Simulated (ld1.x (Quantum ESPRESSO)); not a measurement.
Logarithmic derivatives: Pa, TM

```
Element                 : protactinium
Generator               : ld1.x (Quantum ESPRESSO) 7.5
Type                    : norm-conserving Troullier–Martins (Kleinman–Bylander form)
Functional              : PBEsol
Relativity              : fully relativistic
Frozen core             : [Rn]
Valence charge          : 5
Reference configuration : 5f2 6d1 7s2 7p0
Partial waves           : 7s (bound): rc 3.45 bohr; 7p (bound, empty): rc 3.65 bohr; 6d (bound): rc 3.95 bohr; 5f (bound): rc 1.90 bohr
Local potential         : the f channel
Core correction         : none
```

Open shells are filled in proportion to 2j + 1 (rel_dist='average').

The phase is arctan(r·u′/u) with u = r·R(r), unwrapped; energies in Ry, scanned from -2 to 5 Ry. A pole is an energy at which the radial function vanishes at the test radius. The pseudo phase is shifted by a multiple of π to meet the all-electron one at the reference energy, and phase errors are pseudo minus all-electron; the curves can meet again beyond the range given. Levels narrower than the energy grid can be missing from the lists of poles. Where the grid stepped over a known ghost or core level, its pole and its step of π were put in at the level’s energy.

For each channel, where are the poles, and over which energies does the pseudopotential scatter like the atom?

```json
{"channel": "s", "radius (bohr)": "4.30", "reference energy (Ry)": "-0.31", "poles, all-electron": "0.34, 3.75", "poles, pseudo": "0.31, 2.61", "unbroken range about the reference energy with phases within 0.05 rad": "below 0.9", "phase error 1 Ry above the reference energy (rad)": "-0.022"}
{"channel": "p1/2", "radius (bohr)": "4.30", "reference energy (Ry)": "-0.12", "poles, all-electron": "0.91, 4.49", "poles, pseudo": "-0.37, 0.95, 4.13", "unbroken range about the reference energy with phases within 0.05 rad": "-0.3 to 2.2", "phase error 1 Ry above the reference energy (rad)": "+0.011"}
{"channel": "p3/2", "radius (bohr)": "4.30", "reference energy (Ry)": "-0.07", "poles, all-electron": "-1.47, 1.28", "poles, pseudo": "-0.65, 1.26, 4.08", "unbroken range about the reference energy with phases within 0.05 rad": "-0.5 to 1.9", "phase error 1 Ry above the reference energy (rad)": "+0.004"}
{"channel": "d3/2", "radius (bohr)": "4.30", "reference energy (Ry)": "-0.20", "poles, all-electron": "0.03, 2.54", "poles, pseudo": "0.03, 0.72, 2.72", "unbroken range about the reference energy with phases within 0.05 rad": "below 0.5", "phase error 1 Ry above the reference energy (rad)": "-2.824"}
{"channel": "d5/2", "radius (bohr)": "4.30", "reference energy (Ry)": "-0.16", "poles, all-electron": "0.10, 2.65", "poles, pseudo": "0.07, 0.17, 2.77", "unbroken range about the reference energy with phases within 0.05 rad": "below 0.1", "phase error 1 Ry above the reference energy (rad)": "-3.081"}
{"channel": "f5/2", "radius (bohr)": "4.30", "reference energy (Ry)": "-0.20", "poles, all-electron": "-0.17, 1.77, 4.81", "poles, pseudo": "-0.14, 1.81", "unbroken range about the reference energy with phases within 0.05 rad": "not even at the reference energy", "phase error 1 Ry above the reference energy (rad)": "-3.059"}
{"channel": "f7/2", "radius (bohr)": "4.30", "reference energy (Ry)": "-0.14", "poles, all-electron": "-0.12, 1.80, 4.85", "poles, pseudo": "-0.14, 1.81", "unbroken range about the reference energy with phases within 0.05 rad": "not even at the reference energy", "phase error 1 Ry above the reference energy (rad)": "-0.014"}
```

Note: ghost states, extra bound levels that the all-electron valence spectrum of the same l lacks: s at -284.8 eV, p1/2 at -174.6 eV, p3/2 at -116.9 eV, s at -65.7 eV, p3/2 at -9.1 eV and 1 more. A true bound ghost makes a file unfit for plane-wave use. The potential misses its own reference levels by up to 0.4 eV.

Phases in the p3/2 channel:

| E (Ry) | all-electron | pseudo |
| --- | --- | --- |
| -2.00 | 1.379 | 1.389 |
| -1.76 | 1.349 | 1.375 |
| -1.52 | 0.239 | 1.356 |
| -1.28 | -1.758 | 1.330 |
| -1.04 | -1.806 | 1.291 |
| -0.80 | -1.854 | 1.202 |
| -0.56 | -1.925 | -1.869 |
| -0.32 | -2.057 | -2.048 |
| -0.08 | -2.393 | -2.393 |
| 0.16 | -3.421 | -3.401 |
| 0.40 | -4.241 | -4.223 |
| 0.64 | -4.498 | -4.489 |
| 0.88 | -4.612 | -4.607 |
| 1.12 | -4.679 | -4.679 |
| 1.36 | -4.727 | -4.733 |
| 1.60 | -4.768 | -4.784 |
| 1.84 | -4.810 | -4.845 |
| 2.08 | -4.859 | -4.942 |
| 2.32 | -4.928 | -5.194 |
| 2.56 | -5.054 | -6.509 |
| 2.80 | -5.390 | -7.475 |
| 3.04 | -6.575 | -7.668 |
| 3.28 | -7.378 | -7.746 |
| 3.52 | -7.597 | -7.791 |
| 3.76 | -7.691 | -7.822 |
| 4.00 | -7.744 | -7.847 |
| 4.24 | -7.779 | -7.868 |
| 4.48 | -7.806 | -7.888 |
| 4.72 | -7.827 | -7.909 |
| 4.96 | -7.845 | -7.932 |

Timing: the calculation behind this took 6.8 s (wall time) on one thread (processor not recorded).
